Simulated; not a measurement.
All-electron atom: the niobium ion Nb3+ in [Kr] 4d2.

Calculated with a radial shooting solver on a logarithmic mesh with Libxc functionals: Dirac Kohn-Sham, PBE, spin-unpolarised, spherical densities, point nucleus; open shells are shared between the two j in proportion to 2j + 1.

Energy parts (eV):
| part | energy |
|---|---|
| total | -103905.111 |
| kinetic | 107561.691 |
| electron-nucleus | -249755.477 |
| Hartree | 41499.701 |
| exchange-correlation | -3211.026 |

Orbitals (lengths in bohr, moments of r in powers of bohr):
\begin{tabular}{lrrrr}
orbital & occ. & eigenvalue (eV) & <r^2> & <r> \\ \hline
1s1/2 & 2 & -18831.26 & 0.001757 & 0.03609 \\
2s1/2 & 2 & -2660.693 & 0.02938 & 0.1577 \\
2p1/2 & 2 & -2444.265 & 0.02224 & 0.1346 \\
2p3/2 & 4 & -2348.489 & 0.02361 & 0.1391 \\
3s1/2 & 2 & -470.0737 & 0.2250 & 0.4429 \\
3p1/2 & 2 & -388.6028 & 0.2242 & 0.4385 \\
3p3/2 & 4 & -373.0834 & 0.2348 & 0.4490 \\
3d3/2 & 4 & -229.2896 & 0.2239 & 0.4308 \\
3d5/2 & 6 & -226.3995 & 0.2274 & 0.4343 \\
4s1/2 & 2 & -88.9058 & 1.488 & 1.147 \\
4p1/2 & 2 & -66.1044 & 1.794 & 1.254 \\
4p3/2 & 4 & -63.9114 & 1.874 & 1.281 \\
4d3/2 & 0.8 & -30.7310 & 3.415 & 1.706 \\
4d5/2 & 1.2 & -30.4971 & 3.462 & 1.718 \\
5s1/2 & 0 & -25.5498 & 8.792 & 2.805 \\
5p1/2 & 0 & -20.1168 & 11.50 & 3.206 \\
5p3/2 & 0 & -19.7609 & 11.87 & 3.258 \\
\end{tabular}

The highest occupied level is 4d5/2 at -30.497 eV. Summed over all electrons, <r^2> = 25.24 bohr^2, which gives a Langevin (diamagnetic) susceptibility term of -20 x 10^-6 cm^3/mol. For comparison, the ionisation energy in NIST's Atomic Spectra Database is 37.61 eV (measured). In exact Kohn-Sham theory the highest level is minus the ionisation energy, but local and semilocal functionals leave it too shallow, through self-interaction and a potential that decays too fast; potentials with the right tail come closer. The density falls to 0.001 e/bohr^3 at r = 3.30 bohr.

Run on one thread of a shared host, so times are rough (Arm Neoverse V2): 0.12 s of CPU time, 0.12 s wall, 14 iterations on 2501 mesh points.

Beside tabulated values, note that spin-unpolarised runs miss the spin-polarisation part of the exchange energy of open shells.
